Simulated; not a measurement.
Program: an electronic-structure code. Geometries: PBE0-D4/def2-TZVP. ΔE: electronic, gas phase. CBS: MP2 limit from def2 TZ/QZ plus the TZ coupled-cluster correction, frozen cores. DFT in def2-TZVPP. One conformer a species, not always the lowest.

`CSC(C)F` + `[SiH3][SiH]1[CH2][AlH]1` → `C[C@@H]1[AlH][Si@H]1[SiH3]` + `CC(F)S`  (formal exchange of groups at a C–S bond)

```json
{"level": "PBE-D4", "ΔE (kJ/mol)": "7.4", "difference from CCSD(T)/CBS": "-1.6"}
{"level": "PBE0-D4", "ΔE (kJ/mol)": "8.1", "difference from CCSD(T)/CBS": "-0.9"}
{"level": "PBE", "ΔE (kJ/mol)": "6.7", "difference from CCSD(T)/CBS": "-2.3"}
{"level": "PBE0", "ΔE (kJ/mol)": "7.6", "difference from CCSD(T)/CBS": "-1.4"}
{"level": "HF/def2-TZVPP", "ΔE (kJ/mol)": "9.0", "difference from CCSD(T)/CBS": "0.0"}
{"level": "CCSD/def2-TZVPP", "ΔE (kJ/mol)": "6.1", "difference from CCSD(T)/CBS": "-2.9"}
{"level": "CCSD(T)/def2-TZVPP", "ΔE (kJ/mol)": "5.9", "difference from CCSD(T)/CBS": "-3.1"}
{"level": "HF/CBS(def2)", "ΔE (kJ/mol)": "9.4", "difference from CCSD(T)/CBS": "0.4"}
{"level": "MP2/CBS(def2)", "ΔE (kJ/mol)": "9.8", "difference from CCSD(T)/CBS": "0.8"}
{"level": "CCSD/CBS(def2)", "ΔE (kJ/mol)": "9.1", "difference from CCSD(T)/CBS": "0.1"}
{"level": "CCSD(T)/CBS", "ΔE (kJ/mol)": "9.0", "difference from CCSD(T)/CBS": "0"}
```

Largest T1 diagnostic among the species: 0.014.

CCSD(T)/CBS has its own doubt, a few kJ/mol and more with outer-core shells, so smaller differences from it don't rank the levels.

Wall times of runs on species here (9 to 14 atoms): PBE-D4/def2-TZVPP single point (4 runs), 2.2 to 7 s each; CCSD(T)/def2-TZVPP single point (4 runs), 2.1 to 7.2 min each. They ran on 2 to 4 threads of various AMD EPYC, Arm Neoverse and Intel Xeon processors. The hosts were shared, so the times are rough. The program was a development build.
